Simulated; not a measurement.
The same redistribution along the group F, Cl, Br.

Isolated molecules relaxed with PBE0-D4/def2-TZVP; ΔE leaves out vibrations. CBS: MP2 limit from def2 TZ/QZ plus the TZ coupled-cluster correction, frozen cores. Functionals use def2-TZVPP. B3LYP here is the variant with VWN-RPA as its local correlation; programs differ in this. For Br outer-core shells are correlated without core-valence functions, which leaves a few kJ/mol of doubt a bond. Scalar relativity is left out up to krypton. Each species was taken in one conformer, which may not be the lowest.

```json
{"reaction": "`F[SiH2][SiH3]` + `CC(N)N[SiH3]` → `NC([SiH3])N[SiH3]` + `C[SiH2]F`", "B3LYP-D4 (eV)": "-0.16", "MP2/CBS(def2) (eV)": "-0.23", "B2PLYP (eV)": "-0.15"}
{"reaction": "`[SiH3][SiH2]Cl` + `CC(N)N[SiH3]` → `NC([SiH3])N[SiH3]` + `C[SiH2]Cl`", "B3LYP-D4 (eV)": "-0.09", "MP2/CBS(def2) (eV)": "-0.14", "B2PLYP (eV)": "-0.07"}
{"reaction": "`[SiH3][SiH2]Br` + `CC(N)N[SiH3]` → `NC([SiH3])N[SiH3]` + `C[SiH2]Br`", "B3LYP-D4 (eV)": "-0.06", "MP2/CBS(def2) (eV)": "-0.12", "B2PLYP (eV)": "-0.04"}
```

Question: Give the CCSD(T)/CBS values in the same order. (Estimate.)

Answer: The calculation gave: -0.15, -0.07, -0.04 eV.

Largest T1 diagnostic: 0.012, for `F[SiH2][SiH3]`.

Wall-clock times of runs on species here: PBE0-D4/def2-TZVP vibrational analysis (6 runs), 40 s to 2.9 min each. They ran on 2 threads of AMD EPYC 7R13 (where recorded). Some shared hosts; development build.
